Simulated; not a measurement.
A set of 12 reactions (group exchange), with CCSD(T)/CBS values in kJ/mol:

| reaction | ΔE |
| --- | --- |
| `O[CH2][GeH2][SiH3]` + `[GaH3]` → `[SiH3][GeH2][GaH2]` + CH₃OH | -77.6 |
| `CS[Si](F)(F)F` + `CS[SiH](O)O` → `O[SiH](O)[Si](F)(F)F` + `CSSC` | 163.5 |
| `S=C=[N][GeH3]` + `CC(Cl)Br` → `Cl[CH]([GeH3])Br` + `CN=C=S` | 100.6 |
| `NBO[SiH2]Cl` + `CCCN` → `NBCN` + `CCO[SiH2]Cl` | 174.1 |
| `FC(F)(F)[O][GeH2][Cl]` + `CBCF` → `C[BH][GeH2][Cl]` + `FCOC(F)(F)F` | 91.9 |
| `C[SiH2]Cl` + `C#CCCCl` → `C#CC[SiH2]C` + `ClCCl` | 140.8 |
| `F[SiH2]N[SiH2][SiH3]` + `C[O][AlH2]` → `[AlH2][O]C[SiH2][SiH3]` + `N[SiH2]F` | 64.9 |
| `CC[N](C)[Al]([Cl])[Cl]` + `C=CC` → `C=C[CH2][Al]([Cl])[Cl]` + `CCNC` | 88.7 |
| `FB(Cl)Br` + `C=C[SiH2]O` → `O[SiH2]B(F)Br` + `C=CCl` | 156.1 |
| `FC[SiH2]CBr` + `[F][SnH3]` → `FC[SiH2][SnH2][F]` + `CBr` | -27.7 |
| `CB(O[SiH3])O[SiH3]` + CH₄ → `CB(C)O[SiH3]` + `O[SiH3]` | 133.7 |
| `O[SiH](F)[SiH2][SiH3]` + `Cl[SiH2]Cl` → `O[SiH](F)[SiH](Cl)Cl` + `[SiH3][SiH3]` | 7.3 |

Program: an electronic-structure code. Geometries: PBE0-D4/def2-TZVP. ΔE: electronic, gas phase. CCSD(T)/CBS adds triple-zeta CCSD(T) − MP2 to the extrapolated MP2 energy (def2 sets, frozen cores). This one scheme is used for every species. Functionals use def2-TZVPP. B3LYP here is the variant with VWN-RPA as its local correlation; programs differ in this. Elements past krypton have def2 core potentials. For Br, Ga, Ge, Sn outer-core shells are correlated without core-valence functions, which leaves a few kJ/mol of doubt a bond. Scalar relativity is left out up to krypton. Each species was taken in one conformer, which may not be the lowest.

Question: Give the mean, mean absolute and largest difference (level minus CCSD(T)/CBS, kJ/mol) for: PBE-D4, r2SCAN-D4, PBE0-D4, ωB97M-V, PBE, r2SCAN, B3LYP, HF/def2-TZVPP, CCSD(T)/def2-TZVPP, HF/def2-QZVPP, SCS-MP2/def2-QZVPP, HF/CBS(def2), MP2/CBS(def2), CCSD/CBS(def2). (Estimate.)

Answer: the program gave:
```tsv
level	mean	mean absolute	largest
PBE-D4	-10.3	10.3	-21.3
r2SCAN-D4	-2.0	2.5	-10.1
PBE0-D4	-5.8	5.8	-12.3
ωB97M-V	0.6	3.2	-6.3
PBE	-10.9	10.9	-22.9
r2SCAN	-2.2	2.4	-10.8
B3LYP	-3.1	4.1	-15.8
HF/def2-TZVPP	8.5	8.5	19.0
CCSD(T)/def2-TZVPP	1.6	1.8	4.5
HF/def2-QZVPP	9.0	9.0	19.6
SCS-MP2/def2-QZVPP	3.9	3.9	8.3
HF/CBS(def2)	9.1	9.1	19.7
MP2/CBS(def2)	2.8	3.3	8.9
CCSD/CBS(def2)	1.0	1.1	2.9
```

The largest T1 diagnostic in the set is 0.016, for `CN=C=S` (customary mark 0.02).

CCSD(T)/CBS is a level of theory with its own doubt, and the functionals carry their triple-zeta basis error, so these figures describe this set and don't rank the functionals.

Wall times of runs on species here (4 to 15 atoms): PBE-D4/def2-TZVPP single point (48 runs), 0.3 to 15 s each on 2 to 4 threads, plus one NVIDIA H100 GPU for 4 of the runs; B97M-V/def2-TZVPP single point (34 runs), 1 to 25 s each on 2 to 4 threads; PBE0-D4/def2-TZVP relaxation (48 runs), 0.85 s to 5 min each on 2 to 4 threads, plus one NVIDIA H100 GPU for 7 of the runs; PBE0-D4/def2-TZVP vibrational analysis (33 runs), 1.7 s to 9.3 min each on 2 to 4 threads, plus one NVIDIA H100 GPU for one of the runs. They ran on various AMD EPYC, Arm Neoverse and Intel Xeon processors (where recorded). Some hosts and some GPUs were shared, and the program was a development build.
